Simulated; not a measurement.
Reactions of `Cl[SiH2]S[SiH](Cl)Cl`.

Isolated molecules relaxed with PBE0-D4/def2-TZVP; ΔE leaves out vibrations. CBS: MP2 limit from def2 TZ/QZ plus the TZ coupled-cluster correction, frozen cores. This one scheme is used for every species, atoms too. Open shells (•) are unrestricted, without spin–orbit coupling. def2 core potentials past Kr. Bonds to I are less sure, by a few kJ/mol each and by 10 to 20 or more in all where they break to atoms, as the def2 sets lack core-valence functions. One conformer a species, not always the lowest.

```
                                                                               reaction  MP2/CBS(def2) (kJ/mol)
                         `Cl[SiH2]S[SiH](Cl)Cl` + CH₃OH → `CO[SiH](Cl)Cl` + `S[SiH2]Cl`                     -46
                             `Cl[SiH2]S[SiH](Cl)Cl` + H₂O → `O[SiH2]S[SiH](Cl)Cl` + HCl                      -2
                      `Cl[SiH2]S[SiH](Cl)Cl` + `BNC` → `BN(C)[SiH2]Cl` + `S[SiH](Cl)Cl`                      19
                             `Cl[SiH2]S[SiH](Cl)Cl` + CH₄ → `C[SiH](Cl)S[SiH2]Cl` + HCl                      93
`Cl[SiH2]S[SiH](Cl)Cl` + `BN[SiH2][SiH3]` → `BN([SiH2][SiH3])[SiH2]Cl` + `S[SiH](Cl)Cl`                      11
                           `Cl[SiH2]S[SiH](Cl)Cl` + HCl → `Cl[SiH](Cl)Cl` + `S[SiH2]Cl`                     -28
                             `Cl[SiH2]S[SiH](Cl)Cl` + HI → `Cl[SiH](Cl)I` + `S[SiH2]Cl`                     -20
                                   `Cl[SiH2]S[SiH](Cl)Cl` → H• + `Cl[SiH]S[SiH](Cl)Cl`•                     392
                         `Cl[SiH2]S[SiH](Cl)Cl` + `C=C` → `C=C[SiH](Cl)S[SiH2]Cl` + HCl                      81
                                      `Cl[SiH2]S[SiH](Cl)Cl` → `Cl[Si]Cl` + `S[SiH2]Cl`                     235
```

(1) Give the CCSD(T)/CBS values in the same order. (An estimate is asked.)

Largest T1 diagnostic: 0.013, for `BN[SiH2][SiH3]`.

Results:

(1) The calculation gave: -52, -6, 16, 88, 8, -31, -18, 401, 79, 211 kJ/mol.

Wall-clock times of runs on species here (2 to 15 atoms): PBE0-D4/def2-TZVP relaxation (21 runs), 0.65 to 71 s each on 2 to 4 threads, plus one NVIDIA H100 GPU for 6 of the runs; PBE0-D4/def2-TZVP vibrational analysis (15 runs), 0.8 s to 3.1 min each on 2 to 4 threads. They ran on various AMD EPYC, Arm Neoverse and Intel Xeon processors (where recorded). Some hosts and some GPUs were shared with other jobs. The program was a development build.
